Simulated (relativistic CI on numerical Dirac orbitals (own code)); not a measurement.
Electric-dipole lines of Es⁶⁰⁺

Computed by Dirac-Coulomb-Breit CI, orbitals from a KLI potential per configuration, model QED (radiative potential, 1s self-energy scaled to tabulated hydrogen-like ionisation energies), unscaled Slater integrals (own radial code, finite nucleus).

Configurations in the expansion (outside the closed core [Ar] 3d10): 4s²4p⁶4d³, 4s²4p⁶4d²4f, 4s²4p⁵4d⁴, 4s4p⁶4d⁴, 4s4p⁶4d³4f, 4s²4p⁶4d4f5s, 4s²4p⁶4d²5s, 4s²4p⁶4d²5p, 4s²4p⁶4d²5d, 4s²4p⁵4d³5s, 4s²4p⁶4d4f², 4s²4p⁶4f³, 4s4p⁶4d4f³, 4s²4p⁶4f²5s, 4s²4p⁶4f²5p, 4s²4p⁶4d5s², 4s²4p⁶4f5s², 4s4p⁶4d4f5s², 4s²4p⁶5s²5p. Double excitations out of closed p, d and f shells are left out; levels of such configurations are missing from the list, as are those of other unlisted configurations, and high levels can miss mixing partners. These lack a partner that the ground configuration has and come out too high: 4s²4p⁶4d²5d, 4s²4p⁵4d³5s.

```
λ vac (Å)                  Lower                      Upper   A (s⁻¹)  log gf  S velocity/length
   28.817    4s²4p⁶4d³ ²D3/2 [1]    4s²4p⁶4d²4f ²F°5/2 [62]  7.32e+12    0.74               0.77
   28.829    4s²4p⁶4d³ ⁴F5/2 [2]   4s²4p⁶4d²4f ²F°7/2 [132]  2.18e+12    0.34               0.76
   28.902    4s²4p⁶4d³ ⁴F5/2 [2]   4s²4p⁶4d²4f ⁴G°5/2 [130]  4.61e+12    0.54               0.77
   29.120    4s²4p⁶4d³ ⁴P3/2 [3]   4s²4p⁶4d²4f ⁴G°5/2 [130]  2.83e+12    0.33               0.76
   29.126    4s²4p⁶4d³ ²H9/2 [5]   4s²4p⁶4d²4f ²H°9/2 [135]  2.45e+12    0.49               0.73
   29.136    4s²4p⁶4d³ ²G7/2 [6]   4s²4p⁶4d²4f ²H°9/2 [135]  4.65e+12    0.77               0.76
   29.147    4s²4p⁶4d³ ²D3/2 [1]    4s²4p⁶4d²4f ²D°3/2 [53]  6.26e+12    0.50               0.79
   29.293    4s²4p⁶4d³ ²G7/2 [6]   4s²4p⁶4d²4f ²F°7/2 [132]  2.87e+12    0.47               0.76
   29.329    4s²4p⁶4d³ ²H9/2 [5]  4s²4p⁶4d²4f ²I°11/2 [131]  5.59e+12    0.94               0.77
   29.485    4s²4p⁶4d³ ⁴F7/2 [8]   4s²4p⁶4d²4f ²F°7/2 [193]  2.67e+12    0.44               0.77
   29.643    4s²4p⁶4d³ ²D5/2 [7]   4s²4p⁶4d²4f ²D°5/2 [142]  4.71e+12    0.57               0.76
   29.707    4s²4p⁶4d³ ⁴F7/2 [8]   4s²4p⁶4d²4f ⁴G°9/2 [188]  2.34e+12    0.49               0.76
   29.899    4s²4p⁶4d³ ²D5/2 [7]   4s²4p⁶4d²4f ²F°7/2 [140]  3.78e+12    0.61               0.79
   29.958    4s²4p⁶4d³ ⁴F9/2 [9]   4s²4p⁶4d²4f ⁴G°9/2 [188]  2.85e+12    0.58               0.75
   29.982    4s²4p⁶4d³ ⁴F9/2 [9]  4s²4p⁶4d²4f ²H°11/2 [187]  1.82e+12    0.47               0.76
   30.245   4s²4p⁶4d³ ²F7/2 [14]   4s²4p⁶4d²4f ²G°9/2 [196]  3.21e+12    0.64               0.77
   30.324  4s²4p⁶4d³ ²H11/2 [13]  4s²4p⁶4d²4f ²I°13/2 [190]  3.60e+12    0.84               0.76
   30.680    4s²4p⁶4d³ ²H9/2 [5]   4s²4p⁶4d²4f ²G°9/2 [108]  2.30e+12    0.51               0.75
   32.259  4s²4p⁶4d³ ²H11/2 [13]     4s²4p⁵4d⁴ ²G°9/2 [179]  3.28e+12    0.71               0.71
   32.417    4s²4p⁶4d³ ⁴F9/2 [9]     4s²4p⁵4d⁴ ⁴D°7/2 [176]  2.58e+12    0.51               0.71
```

Terms are leading LS components. Brackets give the number of a level in order of energy, since labels repeat. The list gives strong lines, with weight on those to low levels, among the lowest 200 of 2172 levels, so that lines to higher ones, which can be the strongest, are missing. Levels whose partners in the same complex of configurations lie outside the list can be far off, and so can their lines. Rates are taken at the computed energies, electric ones in the length gauge. A velocity-to-length ratio far from 1 marks an uncertain rate.

At this charge energies of transitions that change n are usually good to better than 1 %, and those within a shell (Δn = 0) to a few per cent.

LS names give the leading component of a level, which can be under half, so a name can repeat, a term be missing and a line seem to break the LS rules.

The run behind this needed 2.6 s on one thread of Arm Neoverse N1. The host was shared, so the time is rough.
